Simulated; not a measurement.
Ba4+, 52 electrons, occupied as [Kr] 4d10 5s1.5 5p4 5d0.5 (fractional occupations, a model configuration). Method: Dirac Kohn-Sham, LDA (Slater exchange, Perdew-Wang correlation), spin-unpolarised, spherical densities, point nucleus; open shells are shared between the two j in proportion to 2j + 1; computed with a radial shooting solver on a logarithmic mesh with Libxc functionals.

Spin-orbit splittings of the eigenvalues, e(l+1/2) - e(l-1/2), with zeta = 2 splitting/(2l+1) and mean radii in bohr:

[
 {"shell": "2p", "occ.": "6", "splitting (eV)": "381.3", "zeta (eV)": "254.2", "<r> j=l-1/2": "0.09196", "<r> j=l+1/2": "0.09796"},
 {"shell": "3p", "occ.": "6", "splitting (eV)": "73.67", "zeta (eV)": "49.11", "<r> j=l-1/2": "0.2818", "<r> j=l+1/2": "0.2937"},
 {"shell": "3d", "occ.": "10", "splitting (eV)": "15.72", "zeta (eV)": "6.289", "<r> j=l-1/2": "0.2645", "<r> j=l+1/2": "0.2683"},
 {"shell": "4p", "occ.": "6", "splitting (eV)": "15.53", "zeta (eV)": "10.35", "<r> j=l-1/2": "0.6960", "<r> j=l+1/2": "0.7234"},
 {"shell": "4d", "occ.": "10", "splitting (eV)": "2.653", "zeta (eV)": "1.061", "<r> j=l-1/2": "0.7910", "<r> j=l+1/2": "0.8008"},
 {"shell": "4f", "occ.": "0", "splitting (eV)": "0.2351", "zeta (eV)": "0.06718", "<r> j=l-1/2": "1.169", "<r> j=l+1/2": "1.177"},
 {"shell": "5p", "occ.": "4", "splitting (eV)": "2.592", "zeta (eV)": "1.728", "<r> j=l-1/2": "1.721", "<r> j=l+1/2": "1.784"},
 {"shell": "5d", "occ.": "0.5", "splitting (eV)": "0.3348", "zeta (eV)": "0.1339", "<r> j=l-1/2": "2.263", "<r> j=l+1/2": "2.285"}
]

Cost: the calculation behind this needed 0.22 s of wall time on one thread (processor not recorded).
